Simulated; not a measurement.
Coupled-cluster diagnostics for GeH2Me(NMe2) (C3H11GeN).

Geometry of the singlet (PBE0-D4/def2-SVP):

```xyz
16

C     1.511   -1.537    0.767
C    -0.012    1.823   -0.233
C    -1.806    0.267    0.195
Ge    0.573   -0.887   -0.824
N    -0.565    0.520   -0.485
H    -0.301   -2.014   -1.412
H     1.595   -0.372   -1.859
H     2.175   -2.375    0.507
H     0.792   -1.886    1.523
H     2.121   -0.735    1.209
H    -0.732    2.614   -0.519
H     0.899    1.983   -0.833
H     0.254    2.002    0.832
H    -2.214   -0.716   -0.090
H    -1.726    0.287    1.304
H    -2.564    1.026   -0.082
```

Correlated methods freeze 13 core orbitals; core or outer-core shells of Ge are correlated, in sets that lack core-valence functions. Another isomer (singlet) lies 0.60 eV lower at PBE0-D4/def2-TZVP; other spin states weren't run for this one.

(1) Estimate the CCSD(T) correlation energy, the shares of MP2 and (T), T1 and the reference's ⟨S²⟩ for: charge 0, singlet, own geometry in def2-SVP; and the rough time on 4 threads of Arm Neoverse V1 on a shared host.

## Answers

(1) 
```
                          state     basis  correlation (eV)  MP2 share (%)  (T) share (%)     T1  ⟨S²⟩ (pure)  wall time
charge 0, singlet, own geometry  def2-SVP           -25.306           90.8            2.8  0.009  0.00 (0.00)       31 s
```
Customary marks for T1 are 0.02 (closed shells), 0.045 (open shells) and about 0.05 (3d metals). T1 stays under 0.02 throughout.
